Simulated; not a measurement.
Reaction (substitution at a C–B bond): `CB(O)CO` + `[SiH3][GeH2][SH]` → `C[S][GeH2][SiH3]` + `OBCO`

Gas-phase electronic energies from the program, PBE0-D4/def2-TZVP geometries. CBS: MP2 limit from def2 TZ/QZ plus the TZ coupled-cluster correction, frozen cores. Functionals use def2-TZVPP. B3LYP here is the variant with VWN-RPA as its local correlation; programs differ in this. For Ge outer-core shells are correlated without core-valence functions, which leaves a few kJ/mol of doubt a bond. Scalar relativity is left out up to krypton. One conformer a species, not always the lowest.

Task: Is it downhill or uphill in electronic energy at CCSD(T)/CBS, and by how much? (An estimate is asked.)

Result: The calculation gave: Uphill: ΔE = +49.7 kJ/mol.

Task: What do these levels give: PBE-D4, r2SCAN-D4, PBE0-D4, ωB97X-V, ωB97M-V, PBE0, B3LYP, HF/def2-TZVPP, MP2/def2-TZVPP, HF/def2-QZVPP, MP2/CBS(def2), CCSD/CBS(def2)? (An estimate is asked.)

Result: Computed: PBE-D4 48.4, r2SCAN-D4 53.5, PBE0-D4 51.1, ωB97X-V 51.6, ωB97M-V 53.7, PBE0 52.7, B3LYP 52.2, HF/def2-TZVPP 54.5, MP2/def2-TZVPP 51.3, HF/def2-QZVPP 54.1, MP2/CBS(def2) 47.3, CCSD/CBS(def2) 51.5 kJ/mol.

Largest T1 diagnostic among the species: 0.012.

The D4 term adds −3.1 kJ/mol with B3LYP and −1.6 kJ/mol with PBE0; it sums over pairs of atoms, weighted by their polarisabilities, and B3LYP, whose exchange is more repulsive, gets the larger term.

Wall-clock times of runs on species here (9 to 12 atoms): PBE-D4/def2-TZVPP single point (4 runs), 1.9 to 3.6 s each on 2 to 4 threads; PBE0-D4/def2-TZVP vibrational analysis (2 runs), 75 s to 2.8 min each on 2 threads. They ran on various Arm Neoverse and Intel Xeon processors. The hosts were shared, and the program was a development build.
